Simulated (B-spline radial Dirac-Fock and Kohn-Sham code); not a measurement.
**The M5 (3d5/2) hole of lawrencium ions: width and yield against charge**

Model: independent-particle rates on relativistic LDA orbitals of the hole state (multipoles up to L = 3, Coulomb Auger matrix elements, transition energies from Dirac-Fock). Program: an atomic code on a B-spline grid. Tabulated ground configurations, configuration averages; single configurations, so decays that open only by mixing (as 1s 2s² with 1s 2p² in Be-like ions) are missing and such tiny yields are far too low.

```csv
ion,configuration,radiative (eV),non-radiative (eV),yield
Lr,[Rn] 5f14 7s2 7p1,0.354,4.72,0.0697
Lr⁺,[Rn] 5f14 7s2,0.354,4.72,0.0697
Lr²⁺,[Rn] 5f14 7s1,0.354,4.72,0.0697
Lr³⁺,[Rn] 5f14,0.354,4.72,0.0698
Lr⁴⁺,[Rn] 5f13,0.353,4.71,0.0697
Lr⁵⁺,[Rn] 5f12,0.352,4.71,0.0696
Lr⁶⁺,[Rn] 5f11,0.351,4.70,0.0695
Lr⁷⁺,[Rn] 5f10,0.349,4.69,0.0693
```

Values without a named source are computed, but for edge energies of neutral atoms, which are taken from tables.
